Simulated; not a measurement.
Species: O3+. Configuration: [He] 2s1.75 2p1 3s0.25 (fractional occupations, a model configuration). Method: non-relativistic Kohn-Sham, revTPSS, spin-unpolarised, spherical densities, point nucleus; meta-GGA in the generalised Kohn-Sham scheme; computed with a radial shooting solver on a logarithmic mesh with Libxc functionals.

Local quantities along the radius. ELF = 1/(1 + alpha^2) is the electron localisation function; alpha = (tau - tau_W)/tau_unif compares the Pauli kinetic energy density with that of the uniform gas; r v_xc is r times the local exchange-correlation potential (hartree bohr, multiplicative part alone); s = |grad rho|/(2 (3 pi^2)^(1/3) rho^(4/3)) is the reduced gradient; -r V(r) is the screened charge that the Kohn-Sham potential presents (atomic units).

| r (bohr) | ELF | alpha | r v_xc | s | -r V(r) |
|---|---|---|---|---|---|
| 0.01249 | 1.000 | 0.001485 | -0.2613 | 0.4048 | 8.020 |
| 0.01575 | 1.000 | 0.001597 | -0.2747 | 0.4117 | 7.971 |
| 0.0197 | 1.000 | 0.001746 | -0.2904 | 0.4203 | 7.912 |
| 0.02484 | 1.000 | 0.001964 | -0.3097 | 0.4316 | 7.835 |
| 0.03133 | 1.000 | 0.002282 | -0.3323 | 0.4463 | 7.739 |
| 0.03951 | 1.000 | 0.002765 | -0.3583 | 0.4655 | 7.620 |
| 0.04943 | 1.000 | 0.003503 | -0.3864 | 0.4897 | 7.480 |
| 0.06234 | 1.000 | 0.004791 | -0.4178 | 0.5230 | 7.305 |
| 0.07862 | 1.000 | 0.007157 | -0.4503 | 0.5681 | 7.100 |
| 0.09836 | 1.000 | 0.01172 | -0.4809 | 0.6277 | 6.874 |
| 0.124 | 1.000 | 0.02237 | -0.5092 | 0.7142 | 6.616 |
| 0.1564 | 0.997 | 0.05053 | -0.5305 | 0.8383 | 6.340 |
| 0.1957 | 0.982 | 0.1337 | -0.5367 | 1.010 | 6.058 |
| 0.2468 | 0.834 | 0.4454 | -0.5103 | 1.244 | 5.739 |
| 0.3113 | 0.278 | 1.611 | -0.4476 | 1.426 | 5.384 |
| 0.3925 | 0.065 | 3.805 | -0.3277 | 1.134 | 4.961 |
| 0.4911 | 0.109 | 2.856 | -0.4412 | 0.5075 | 4.762 |
| 0.6193 | 0.512 | 0.9767 | -0.6657 | 0.3865 | 4.651 |
| 0.781 | 0.843 | 0.4320 | -0.7284 | 0.5958 | 4.394 |
| 0.9771 | 0.887 | 0.3574 | -0.6529 | 0.8996 | 4.066 |
| 1.232 | 0.776 | 0.5365 | -0.6064 | 1.395 | 3.839 |
| 1.554 | 0.253 | 1.719 | -0.4488 | 2.128 | 3.577 |
| 1.944 | 0.023 | 6.466 | -0.3940 | 2.551 | 3.465 |
| 2.452 | 0.023 | 6.523 | -0.3438 | 2.091 | 3.378 |
| 3.092 | 0.253 | 1.717 | -0.3055 | 2.693 | 3.318 |
| 3.9 | 0.882 | 0.3654 | -0.2899 | 4.987 | 3.293 |
| 4.879 | 0.992 | 0.09231 | -0.2464 | 10.73 | 3.247 |
| 6.153 | 0.999 | 0.02727 | -0.1336 | 29.50 | 3.134 |

On this mesh the ELF has minima near r = 0.44, 2.2 bohr, which separate the shells, and maxima near 0.98 (0.89).

Cost: the run behind this took 0.05 s (wall time) on one thread (processor not recorded).
